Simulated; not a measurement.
## Which is lower?

The two ends of one reaction step of CH$_{4}$Cl$_{2}$Ge, singlet (PBE0-D4/def2-TZVP).

A:

```
8
angstrom
Ge -0.1432 0.3163 -1.3245
C 1.2079 0.0785 0.1110
H -2.2128 -0.5486 0.3185
Cl -1.8028 -1.7099 -0.0847
Cl -1.4872 1.6855 -0.1347
H 1.8665 -0.7638 -0.1142
H 1.8125 0.9929 0.1322
H 0.7591 -0.0509 1.0963
```

B:

```xyz
8
angstrom
Ge -1.0266 0.1553 -1.8769
C 1.0198 -0.2880 0.7869
H 0.1188 -0.8831 0.9397
Cl -2.6334 -0.9091 -0.8465
Cl -1.4588 2.1988 -1.2338
H 1.5306 -0.6074 -0.1231
H 0.7600 0.7689 0.7199
H 1.6897 -0.4353 1.6338
```

Program: an electronic-structure code. Basis: def2-TZVPP. Cores are frozen in the correlated methods. Filled d shells of the heavier atoms are correlated. The def2 sets are not built for correlating such inner shells, so the correlated values are less sure here. B3LYP uses VWN-RPA correlation.

Task: Which structure is lower at CCSD(T), and by how much? (To be estimated.)

Result: By the calculation: B, by 1.313 eV (electronic energy, against the other). By their contacts, A is a complex of CH₃ClGe ([CH3][Ge][Cl]) + HCl and B is a complex of GeCl₂ + CH₄.

All methods give the same order:

| method | E(B) − E(A) (eV) |
| --- | --- |
| SPW92 | -1.155 |
| PBE-D4 | -1.346 |
| BLYP-D4 | -1.433 |
| r2SCAN-D4 | -1.385 |
| B97M-V | -1.446 |
| PBE0-D4 | -1.340 |
| B3LYP-D4 | -1.427 |
| r2SCAN0-D4 | -1.373 |
| BHLYP-D4 | -1.433 |
| CAM-B3LYP-D4 | -1.388 |
| wB97X-V | -1.349 |
| wB97M-V | -1.343 |
| B2PLYP | -1.428 |
| PBE-QIDH | -1.327 |
| RPA on PBE | -1.320 |
| HF | -1.583 |
| MP2 | -1.308 |
| CCSD | -1.328 |
| CCSD(T) | -1.313 |

The T1 diagnostic stays at or below 0.012.

Labels in which every atom is bracketed show which atoms are joined, not bond orders.

For scale, one of the runs: CCSD(T)/def2-TZVPP, 219 basis functions, launched by `dft run in.yaml --threads 4 --pin off --events-out ev --progress --plain --max-ram 9574MiB`. The run took 120 s on 4 CPU threads of an Arm Neoverse V1 (shared host), with 3.1 GiB of host memory at its peak.
